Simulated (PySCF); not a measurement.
**Finite-field polarisability of I⁺ (iodine, charge +1)**

[Kr] 4d10 5s2 5p4, high-spin 3P determinant. Computed with PySCF 2.14 in aug-cc-pVQZ-PP with ECP28MDF (7s7p5d3f2g, 92 functions), with scalar relativity through the core potential. Frozen: 4s2 4p6 4d10. Energy changes in a uniform field (μhartree):

| axis | F (au) | HF | MP2 | CCSD | CCSD(T) |
| --- | --- | --- | --- | --- | --- |
| x | 0.0032 | -101.103 | -101.566 | -101.426 | -101.611 |
| x | 0.0064 | -404.490 | -406.350 | -405.790 | -406.531 |
| y | 0.0031 | -100.033 | -100.922 | -100.589 | -100.877 |
| y | 0.0062 | -400.273 | -403.836 | -402.505 | -403.659 |

By symmetry the remaining axis equals x.

Task: Derive α along x at CCSD(T) from the two fields.

Result: With ΔE = −αF²/2 − γF⁴/24, α = −(16 ΔE(F) − ΔE(2F))/(6F²) = 19.84 bohr³.

Task: And the mean polarisability at each level?

Result: The components xx, yy, zz at CCSD(T) are 19.84, 20.99, 19.84, the third axis being equal by symmetry to one of the two computed. Means: HF 20.10, MP2 20.22, CCSD 20.18, CCSD(T) 20.23 bohr³.
